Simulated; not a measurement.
Species: CHCl₂F, charge 0, singlet. CHCl2F (SMILES FC(Cl)Cl).
B3LYP-D3(BJ)/def2-TZVP minimum from the program:
```xyz
5

F     -0.0882     1.5309    -0.4670
C     -0.0332     0.4421     0.3280
Cl     1.4975    -0.4133     0.0501
Cl    -1.4350    -0.5973     0.0010
H     -0.0699     0.7484     1.3681
```
Charge 0, spin multiplicity 1.

Property: enthalpy of formation at 298 K (by atomisation, with harmonic B3LYP-D3(BJ) thermal terms and the atoms' measured values of the G2/97 table; no spin-orbit terms), in kcal/mol. Radicals and triplets start from unrestricted determinants; spin-orbit coupling is neglected. CBS(X,Y): correlation extrapolated as X^-3, Hartree-Fock from the larger set (Q,5: extrapolated as (X+1)exp(-9√X)). A bracket is a step between two methods taken in the basis named. Functionals run without relativity, which enters their misses. '+ core + X2C': CCSD(T) terms for core correlation (cc-pwCVTZ, 1s frozen past Ne) and scalar relativity (cc-pVTZ-DK). For partners of very few electrons the exact lower level stands in for a higher one.

Measured: -68.0 kcal/mol, -284.5 kJ/mol (Active Thermochemical Tables 1.112 (ions: stationary electron), as tabulated in the package chemicals); atomic spin-orbit terms, which the calculations lack, would raise the computed values.

Task: How far off this value is PBE/def2-TZVPD, in which direction, and which of these levels come nearer: PBE0/def2-TZVPD, wB97M-V/def2-TZVPD, CCSD(T)/CBS(cc-pV(Q+d)Z,cc-pV(5+d)Z) + core + X2C?

Result: PBE gives -87.3 kcal/mol, 19.3 kcal/mol below it. Errors of the others: PBE0/def2-TZVPD -4.4; wB97M-V/def2-TZVPD -3.9; CCSD(T)/CBS(cc-pV(Q+d)Z,cc-pV(5+d)Z) + core + X2C -2.7; CCSD(T)/CBS(cc-pV(Q+d)Z,cc-pV(5+d)Z) + [CCSDT(Q) - CCSD(T)]/cc-pV(D+d)Z + core + X2C -3.2 kcal/mol. Nearer than PBE: PBE0/def2-TZVPD, wB97M-V/def2-TZVPD, CCSD(T)/CBS(cc-pV(Q+d)Z,cc-pV(5+d)Z) + core + X2C, CCSD(T)/CBS(cc-pV(Q+d)Z,cc-pV(5+d)Z) + [CCSDT(Q) - CCSD(T)]/cc-pV(D+d)Z + core + X2C. Much of the coupled-cluster levels' miss comes from the atomic spin-orbit terms left out, chiefly those of the two chlorine atoms, which would raise all the computed values alike.
